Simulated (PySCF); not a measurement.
Identify the unknown among the candidates.

All candidates are C6H10N2Si.

| technique | computed result |
| --- | --- |
| 1H NMR | chemical shifts (computed TMS as zero) by class: 7.74 (1 H), 7.30 (1 H), 4.67 (3 H), 3.13 (2 H), 1.37 (3 H) ppm [GIAO PBE0/pcSseg-1] |
| Dipole | 3.76 D [PBE0/pcSseg-1] |
| Rotational structure | rotational constants A, B, C: 4.364, 0.698, 0.642 GHz [GFN2-xTB] |
| 13C NMR | chemical shifts (computed TMS as zero) by class: 167.9 (1 C), 163.9 (1 C), 137.4 (1 C), 127.4 (1 C), 35.8 (1 C), 20.2 (1 C) ppm [GIAO PBE0/pcSseg-1] |
| NMR, other nuclei | isotropic shieldings of nuclei other than C and H, by class: -227 (1 N), -192 (1 N), 422 (1 Si) ppm [GIAO PBE0/pcSseg-1] |

Gas-phase values; electronic properties from PySCF, density fitting. Levels stand in brackets. The structure is a single GFN2-xTB conformer in the gas phase; no vibrational or solvent corrections. GFN2-xTB frequencies show an imaginary mode (26i cm⁻¹), so this geometry is no minimum at that level. NMR values are class means; diastereotopic atoms form classes of their own.

Task: Which candidate is it?
A. `CN(C)[C@@H]1C=C[Si@H]1C#N`
B. `C#C[Si@@H](C#N)CCNC`
C. `C#C[Si@@]1(NC)C=CCN1`
D. `CCc1ccc([SiH3])nn1`
E. `C#CC[C@@H](CC#N)N[SiH3]`

Result: D. It is `CCc1ccc([SiH3])nn1`. Numbering: `[CH3:1][CH2:2][c:3]1[cH:4][cH:5][c:6]([SiH3:7])[n:8][n:9]1`. Its formula, C6H10N2Si, gives 4 degrees of unsaturation: 1 ring and 3 π bonds in the structure found (Kekulé form). 6 carbons fall into 6 classes; from least to most shielded: substituted aromatic carbon [C3] (167.9 ppm), substituted aromatic carbon [C6] (163.9 ppm), aromatic CH carbon [C5] (137.4 ppm), aromatic CH carbon [C4] (127.4 ppm), benzylic-type carbon [C2] (35.8 ppm), methyl carbon [C1] (20.2 ppm). Hydrogen classes from least to most shielded: 1 H on an aromatic CH carbon, C5 (7.74 ppm), 1 H on an aromatic CH carbon, C4 (7.30 ppm), 3 H on an SiH3 silicon, Si7 (4.67 ppm), 2 H on a benzylic-type carbon, C2 (3.13 ppm, a mean of values up to 0.6 ppm apart in this geometry), 3 H on a methyl carbon, C1 (1.37 ppm). The other shieldings belong to: -227 ppm, pyridine-type nitrogen [N8]; -192 ppm, pyridine-type nitrogen [N9]; 422 ppm, SiH3 silicon [Si7]. The optimised geometry has point group C1 and is an asymmetric top.

The others, at the same levels:
- `C#C[Si@@]1(NC)C=CCN1` fails: its computed 13C shifts are 157.7 (1 C), 131.7 (1 C), 101.9 (1 C), 89.2 (1 C), 55.6 (1 C), 31.3 (1 C) ppm, 1H shifts are 7.16 (1 H), 5.98 (1 H), 4.09 (1 H), 4.09 (1 H), 3.07 (3 H), 2.00 (1 H), 1.12 (1 H), 0.50 (1 H) ppm and rotational constant A is 2.035 GHz (against 4.364 GHz).
- `CN(C)[C@@H]1C=C[Si@H]1C#N` fails: it has 5 carbon classes against 6; its computed 13C shifts are 169.4 (1 C), 144.2 (1 C), 124.0 (1 C), 72.4 (1 C), 46.0 (2 C) ppm, 1H shifts are 7.70 (1 H), 6.37 (1 H), 4.89 (1 H), 3.05 (1 H), 2.25 (6 H) ppm and rotational constant A is 2.416 GHz (against 4.364 GHz).
- `C#C[Si@@H](C#N)CCNC` fails: its computed 13C shifts are 123.4 (1 C), 106.9 (1 C), 83.4 (1 C), 50.9 (1 C), 39.9 (1 C), 20.1 (1 C) ppm, 1H shifts are 4.74 (1 H), 2.93 (1 H), 2.69 (3 H), 2.34 (1 H), 2.09 (1 H), 1.51 (1 H), 1.22 (1 H), -0.23 (1 H) ppm and rotational constant A is 2.102 GHz (against 4.364 GHz).
- `C#CC[C@@H](CC#N)N[SiH3]` fails: its computed 13C shifts are 122.9 (1 C), 85.1 (1 C), 79.4 (1 C), 55.4 (1 C), 26.4 (1 C), 25.1 (1 C) ppm, 1H shifts are 4.66 (3 H), 3.02 (1 H), 3.00 (1 H), 2.91 (1 H), 2.66 (1 H), 2.34 (1 H), 1.51 (1 H), 0.76 (1 H) ppm and rotational constant A is 1.699 GHz (against 4.364 GHz).

Each candidate is one conformer, not necessarily the lowest. Dipoles, sizes and rotational constants follow the conformer. The torsions of the flexible species, by atom-mapped SMILES:
- `[CH3:1][CH2:2][c:3]1[cH:4][cH:5][c:6]([SiH3:7])[n:8][n:9]1`: C1–C2–C3–C4 84°
- `[CH3:1][N:2]([CH3:3])[C@@H:4]1[CH:5]=[CH:6][Si@H:7]1[C:8]#[N:9]`: C1–N2–C4–C5 -59°
- `[CH:1]#[C:2][Si@@H:3]([C:4]#[N:5])[CH2:6][CH2:7][NH:8][CH3:9]`: C2–Si3–C6–C7 59°, Si3–C6–C7–N8 173°, C6–C7–N8–C9 178°
- `[CH:1]#[C:2][CH2:3][C@@H:4]([CH2:5][C:6]#[N:7])[NH:8][SiH3:9]`: C2–C3–C4–C5 -64°, C3–C4–C5–C6 -65°, C3–C4–N8–Si9 89°

The conformers of `C#C[Si@@]1(NC)C=CCN1` aren't listed.

Run times: 5 timed runs behind this (PBE0/pcSseg-1 NMR shielding; inputs of 19 atoms) needed 48 to 75 s of wall time each (median 71 s), on one thread of Arm Neoverse N1 or Arm Neoverse V2. The hosts were shared with other jobs.
